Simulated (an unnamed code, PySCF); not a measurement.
C₅H₁₀Si (SMILES C#C[Si](C)(C)C), singlet, at a GFN2-xTB geometry. Base run: CASSCF(2,2)/STO-3G (PySCF).

Input for PySCF:
```python
from pyscf import gto, scf, mcscf
import numpy

mol = gto.M(
    atom='''
C     1.99706688    1.59606239    1.03885822
C     1.12699151    0.90069530    0.58625197
Si   -0.21993132   -0.17576983   -0.11440651
C    -0.24448813   -1.81388773    0.86055281
C     0.16539640   -0.49475093   -1.95406751
C    -1.87945393    0.74336255    0.07469491
H     2.75883053    2.20486639    1.43512158
H    -0.43598497   -1.64042591    1.91529779
H    -1.01608716   -2.48403813    0.49181457
H     0.70651628   -2.33218617    0.78178520
H    -0.59265727   -1.12130812   -2.41581986
H     0.20893201    0.43511891   -2.51325777
H     1.12242208   -0.99367106   -2.07418229
H    -2.09496864    0.95439073    1.11789552
H    -1.86595746    1.69142044   -0.45469255
H    -2.70508330    0.15772101   -0.32001340
''',
    basis='sto-3g',
    verbose=4,
)

mf = scf.RHF(mol)
mf.kernel()
mc = mcscf.CASSCF(mf, 2, 2)
mc.fix_spin_(ss=0.0)
mc.kernel()
occ = numpy.linalg.eigvalsh(mc.fcisolver.make_rdm1(mc.ci, mc.ncas, mc.nelecas))[::-1]
ss = mc.fcisolver.spin_square(mc.ci, mc.ncas, mc.nelecas)[0]
print('natural occupations', occ.round(4), ' <S^2>', round(ss, 4))
```

Programs used: unnamed code, PySCF; a row that names a program was run with it.

Variants of this job, named by their change:

```
change                                                ΔE vs base (kcal/mol)       natural occupations  <S^2> of the state        outcome
----------------------------------------------------  ---------------------  ------------------------  ------------------  -------------
base                                                                  0.000                 1.93 0.07                0.00      converged
orbitals = fixed (CASCI)                                                  ?                         ?                0.00      converged
start = MP2 natural orbitals                                          0.000                 1.93 0.07                0.00      converged
active space = 4 electrons, 5 orbitals                               -36.49  1.92 1.92 0.07 0.07 0.00                0.00      converged
state_average = 2 states                                                  -                         -                   -  not converged
active space = 6 electrons, 6 orbitals                                    ?                         ?                0.00      converged
correction = SC-NEVPT2                                               -197.3                 1.93 0.07                0.00      converged
fix_spin_ = off                                                       0.000                 1.93 0.07                0.00      converged
code = unnamed                                                         0.021                         -                   -      converged
code = unnamed; correction = SC-NEVPT2, all electrons                 -197.2                         -                   -      converged
active space = 6 electrons, 5 orbitals                                    ?                         ?                0.00      converged
```

Fill in the missing entries.


- orbitals = fixed (CASCI), ΔE vs base (kcal/mol): 10.23
- orbitals = fixed (CASCI), natural occupations: 1.96 0.04
- active space = 6 electrons, 6 orbitals, ΔE vs base (kcal/mol): -44.04
- active space = 6 electrons, 6 orbitals, natural occupations: 1.98 1.92 1.92 0.08 0.08 0.02
- active space = 6 electrons, 5 orbitals, ΔE vs base (kcal/mol): -37.12
- active space = 6 electrons, 5 orbitals, natural occupations: 2.00 1.93 1.93 0.08 0.08

Active orbitals are taken around the Fermi level unless the row says otherwise; CASSCF can end in different local minima, and two programs can end on different orbitals. State-averaged rows give the lowest state.
